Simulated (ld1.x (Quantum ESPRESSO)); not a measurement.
How hard is this Sr PAW potential?

```json
{"Element": "Sr (Z = 38)", "Generator": "ld1.x (Quantum ESPRESSO) 7.5", "Type": "PAW", "Functional": "PBE", "Relativity": "scalar-relativistic", "Frozen core": "[Ar] 3d10", "Valence charge": "10", "Reference configuration": "4s2 4p6 4d0 5s2 5p0", "Partial waves": "4s (bound): rcut 2.30, rcutus 2.50 bohr; 5s (bound): rcut 2.30, rcutus 2.50 bohr; 4p (bound): rcut 2.90, rcutus 3.15 bohr; 5p (bound, empty): rcut 2.90, rcutus 3.15 bohr; 4d (bound, empty): rcut 2.10, rcutus 2.30 bohr; 4d channel at 2.6 Ry: rcut 2.10, rcutus 2.30 bohr", "Local potential": "all-electron potential smoothed inside 3.10 bohr (lloc = -2)", "Core correction": "a·sin(br)/r model core, default radius (ld1.x builds one for every PAW set, though the input has nlcc=.false.)", "Augmentation charge": "BESSEL, radius 1.75 bohr"}
```

The pseudo-atom Hamiltonian at the reference potential is diagonalised in spherical Bessel functions j_l(qr) that vanish at 20 bohr, with q² up to the cutoff. All-electron valence levels (Ry): 4s -3.0061, 5s -0.2592, 4p -1.6774, 5p -0.0944, 4d -0.0942.

Problem. How do the lowest levels (Ry) of each channel move with the cutoff, and are there ghosts?

Solution.

| cutoff (Ry) | s #1 | s #2 | p #1 | p #2 | p #3 | d #1 | d #2 | f #1 | f #2 | Σ f·Δε (mRy) |
| --- | --- | --- | --- | --- | --- | --- | --- | --- | --- | --- |
| 8 | -3.0045 | -0.2358 | -1.6768 | -0.0701 | 0.0545 | -0.0702 | 0.0526 | 0.0907 | 0.2005 | 54.0 |
| 10 | -3.0057 | -0.2467 | -1.6772 | -0.0791 | 0.0504 | -0.0823 | 0.0503 | 0.0907 | 0.2005 | 27.6 |
| 12 | -3.0058 | -0.2549 | -1.6773 | -0.0902 | 0.0457 | -0.0892 | 0.0490 | 0.0907 | 0.2005 | 10.7 |
| 18 | -3.0061 | -0.2593 | -1.6774 | -0.0941 | 0.0442 | -0.0942 | 0.0481 | 0.0907 | 0.2005 | 0.5 |
| 21 | -3.0061 | -0.2593 | -1.6774 | -0.0943 | 0.0441 | -0.0943 | 0.0480 | 0.0907 | 0.2005 | 0.4 |
| 25 | -3.0061 | -0.2594 | -1.6774 | -0.0944 | 0.0441 | -0.0943 | 0.0480 | 0.0907 | 0.2005 | 0.2 |
| 400 | -3.0061 | -0.2595 | -1.6774 | -0.0945 | 0.0441 | -0.0944 | 0.0480 | 0.0907 | 0.2005 | 0.0 |

Result: no extra level below or beside the all-electron valence levels (s, p, d, f tested); 10 mRy is reached at 15 Ry and 1 mRy at 18 Ry.

Test run stopped at test 4 of 7 (negative rho), 1 before it not solved.

The calculation behind this took 1.5 s on one thread (processor not recorded).
